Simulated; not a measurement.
A set of 12 reactions (hydrolysis), with CCSD(T)/CBS values in kJ/mol:

```csv
reaction,ΔE
`C[CH](N)[GaH2]` + H₂O → `C[CH](O)[GaH2]` + NH₃,11.5
`CC(=O)O` + H₂O → `O=C(O)O` + CH₄,-13.4
`C[SiH](S)[SeH]` + H₂O → `C[SiH](O)S` + H₂Se,-33.8
`[NH2][V]([NH2])(=[O])[OH]` + H₂O → `[NH2][V](=[O])([OH])[OH]` + NH₃,-14.8
`[GeH3][C]#[C][GeH3]` + H₂O → `OC#[C][GeH3]` + GeH₄,118.1
`O[B](O[SiH3])[AlH][F]` + H₂O → `OB(O)O[SiH3]` + `[F][AlH2]`,-160.8
`C#CCOC(=O)OC` + H₂O → `C#CCO` + `COC(=O)O`,7.8
`[SiH3][SiH2]BC=S` + H₂O → `OBC=S` + `[SiH3][SiH3]`,-125.8
`NB1BC1` + H₂O → `OB1BC1` + NH₃,-11.0
`N[C](=O)[GeH2][Cl]` + H₂O → `N[C](=O)[GeH2][OH]` + HCl,55.3
`CSBS` + H₂O → `OBS` + CH₃SH,-34.3
`C#CN[AsH][SiH3]` + H₂O → `O[AsH][SiH3]` + `C#CN`,4.8
```

Calculated with an electronic-structure code (gas phase, PBE0-D4/def2-TZVP geometries, no zero-point term in ΔE). CCSD(T)/CBS is the MP2 limit (def2-TZVPP, def2-QZVPP) plus CCSD(T) − MP2 in def2-TZVPP, frozen cores. This one scheme is used for every species. Functionals use def2-TZVPP. B3LYP here is the variant with VWN-RPA as its local correlation; programs differ in this. For As, Ga, Ge, Se, V outer-core shells are correlated without core-valence functions, which leaves a few kJ/mol of doubt a bond. Scalar relativity is left out up to krypton. Each species was taken in one conformer, which may not be the lowest. Close contacts that the SMILES don't draw, and that count in the energies: Ga···N 2.54 Å in `C[CH](N)[GaH2]`; Ga···O 2.32 Å in `C[CH](O)[GaH2]`.

(1) Give the mean, mean absolute and largest difference (level minus CCSD(T)/CBS, kJ/mol) for: PBE-D4, r2SCAN-D4, PBE0-D4, B3LYP-D4, PBE, r2SCAN, B3LYP, HF/def2-TZVPP, MP2/def2-TZVPP, SCS-MP2/def2-TZVPP, CCSD(T)/def2-TZVPP, HF/def2-QZVPP, MP2/def2-QZVPP, MP2/CBS(def2). (Estimate.)

The largest T1 diagnostic in the set is 0.033, for `[NH2][V](=[O])([OH])[OH]` (customary mark 0.02).

CCSD(T)/CBS is a level of theory with its own doubt, and the functionals carry their triple-zeta basis error, so these figures describe this set and don't rank the functionals.

Answers

(1) The calculation gave: 
| level | mean | mean absolute | largest |
| --- | --- | --- | --- |
| PBE-D4 | -1.0 | 10.2 | -31.2 |
| r2SCAN-D4 | -6.6 | 9.1 | -25.1 |
| PBE0-D4 | -2.2 | 7.2 | -26.4 |
| B3LYP-D4 | -6.4 | 6.6 | -22.7 |
| PBE | -4.6 | 10.2 | -34.1 |
| r2SCAN | -7.7 | 9.7 | -26.0 |
| B3LYP | -12.2 | 12.2 | -27.4 |
| HF/def2-TZVPP | -20.1 | 20.1 | -60.7 |
| MP2/def2-TZVPP | -0.8 | 2.6 | -8.0 |
| SCS-MP2/def2-TZVPP | -5.6 | 5.7 | -16.6 |
| CCSD(T)/def2-TZVPP | -4.5 | 4.5 | -7.3 |
| HF/def2-QZVPP | -20.1 | 20.1 | -60.9 |
| MP2/def2-QZVPP | 1.8 | 3.0 | 6.6 |
| MP2/CBS(def2) | 3.6 | 4.3 | 8.1 |

Wall times of runs on species here (2 to 14 atoms): PBE-D4/def2-TZVPP single point (35 runs), 0.25 to 7.5 s each on 2 to 4 threads, plus one NVIDIA H100 GPU for one of the runs; B3LYP-D4/def2-TZVPP single point (35 runs), 0.25 to 11 s each on 2 to 4 threads, plus one NVIDIA H100 GPU for one of the runs; MP2/def2-QZVPP single point (25 runs), 4.2 to 48 s each on 2 to 4 threads, plus one NVIDIA H100 GPU for 3 of the runs; PBE0-D4/def2-TZVP vibrational analysis (31 runs), 0.8 s to 5.2 min each on 2 to 4 threads, plus one NVIDIA H100 GPU for 2 of the runs. They ran on various AMD EPYC, Arm Neoverse and Intel Xeon processors (where recorded). Some hosts and some GPUs were shared, and the program was a development build.
